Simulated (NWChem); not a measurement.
```json
[
 {"": "A", "SMILES": "[Se](O)S", "formula": "H2SeSO", "geometry optimised at": "PBE0/def2-SVP"},
 {"": "B", "SMILES": "N[Se][SeH]", "formula": "NH3Se2", "geometry optimised at": "PBE-D3(BJ)/def2-SVP"},
 {"": "C", "SMILES": "[SiH2](Br)N", "formula": "SiNH4Br", "geometry optimised at": "B3LYP/6-31G* (spherical d)"},
 {"": "D", "SMILES": "CC[SiH](O)F", "formula": "C2H7FOSi", "geometry optimised at": "PBE0/def2-SVP"}
]
```

Q: Rank by dipole moment, lowest first, as NWChem gives it at TPSS/def2-TZVP. Flexible species stand in one conformer each, which need not be the lowest.

A: A (0.57 D), B (1.70 D), C (2.18 D), D (3.03 D)
